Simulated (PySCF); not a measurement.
H$_{2}$O$_{4}$P (SMILES [O]P(=O)(O)O), doublet, at a GFN2-xTB geometry.

Input for PySCF:
```python
from pyscf import gto, scf, dft

mol = gto.Mole()
mol.atom = '''
    O    -0.96309460   -0.43245661   -1.11628816
    P    -0.05435126   -0.02385139    0.02107239
    O    -1.04196266    0.24594735    1.11709079
    O     0.84714254    1.23543449   -0.36251161
    O     1.01314101   -1.10351691    0.42460502
    H     0.28274596    1.97638526   -0.57434383
    H     1.69071259   -1.18188115   -0.24491012
'''
mol.basis = '6-31g**'
mol.spin = 1
mol.verbose = 3
mol.build()

mf = dft.UKS(mol)
mf.xc = 'wb97x'
mf = mf.density_fit(auxbasis='def2-universal-jkfit')
mf.kernel()
```

**Question.** Estimate the total energy that DF-WB97X/6-31G** run with PySCF returns for this input.

**Answer.** -643.3638 Eh

**Question.** Estimate the nuclear repulsion energy that DF-WB97X/6-31G** returns for this input.

**Answer.** 270.5092 Eh

**Question.** Give the number of basis functions at the level DF-WB97X/6-31G**.

**Answer.** 84

These values belong to the state on which the SCF converged, which isn't shown to be the lowest.

**Question.** Roughly what does it cost on one core?

**Answer.** about 15 core-seconds (a rough figure).
